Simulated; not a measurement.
Input for the program:
Input:
```yaml
crystal:
  periodic: [false, false, false]
  atoms:
    - {symbol: Te, position_ang: [-0.00000000, -0.00000000, -0.54662571]}
    - {symbol: Cl, position_ang: [0.00000000, 0.00000000, 1.67203160]}
basis:
  gaussian:
    orbitals: def2-TZVP
hamiltonian:
  xc: {name: SVWN5}
total_charge: 1
```

Question: This input runs TeCl⁺ as a closed-shell singlet. The triplet, which is the expected ground state as in isovalent O₂, was not run. What is the singlet's computed total energy (SVWN5/def2-TZVP)?

Answer: -726.0157 Eh

Question: Predict the number of basis functions from SVWN5/def2-TZVP.

Answer: 87
